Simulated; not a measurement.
Which method gave which barrier?

Saddle point of C2H8AlNO, singlet (C₂H₈AlNO ([CH3][NH][Al]([CH3])[OH]) → CH₃AlO ([CH3][Al][O]) + CH₅N ([CH3][NH2]) (still joined by a long Al–N bond); bonds formed: N2–H5; bonds broken: O4–H5; bonds weakened to dative contacts: Al1–N2), PBE0-D4/def2-TZVP structure:

Al1  (0.468, -0.528, 0.902)
N2  (-0.547, 1.001, 0.231)
C3  (-0.298, 1.634, -1.060)
O4  (1.175, 0.572, 1.905)
H5  (0.221, 1.282, 1.106)
C6  (0.312, -2.348, 0.251)
H7  (-1.510, 1.125, 0.520)
H8  (0.774, 1.612, -1.266)
H9  (-0.612, 2.681, -1.063)
H10  (-0.811, 1.116, -1.875)
H11  (0.465, -2.393, -0.831)
H12  (-0.683, -2.754, 0.455)
H13  (1.046, -3.002, 0.725)
(Å)

Program: an electronic-structure code. Basis: def2-TZVPP, with def2-QZVPP for the basis limit. Cores are frozen in the correlated methods. Extrapolation: Hartree–Fock as exp(−7.88 √X), correlation as X^−2.97. Four methods, as single points on the PBE0-D4 structures, gave these electronic barriers from the start structure: 177.1, 196.5, 232.2, 273.5 kJ/mol.

Problem. The methods were, in alphabetical order, BHLYP-D4, HF, PBE-D4, r2SCAN-D4. Which gave which? (A judgement: the text doesn't fix the answer.)

Solution. Computed: PBE-D4 177.1; r2SCAN-D4 196.5; BHLYP-D4 232.2; HF 273.5 kJ/mol. For comparison, CCSD(T) at an estimated basis limit (MP2 extrapolated from triple and quadruple zeta, plus CCSD(T) − MP2 in triple zeta) gives 212.1 kJ/mol.

T1 diagnostic: at most 0.019.

Labels in which every atom is bracketed show which atoms are joined, not bond orders.

For scale, one of the runs: CCSD(T)/def2-TZVPP, 278 basis functions, launched by `dft run in.yaml --threads 8 --pin off --events-out ev --progress --plain --max-ram 19148MiB`. Hardware: 8 CPU threads of a Oxide Virtual Turin-like, shared host. Wall time 69 s; peak host memory 7.9 GiB.
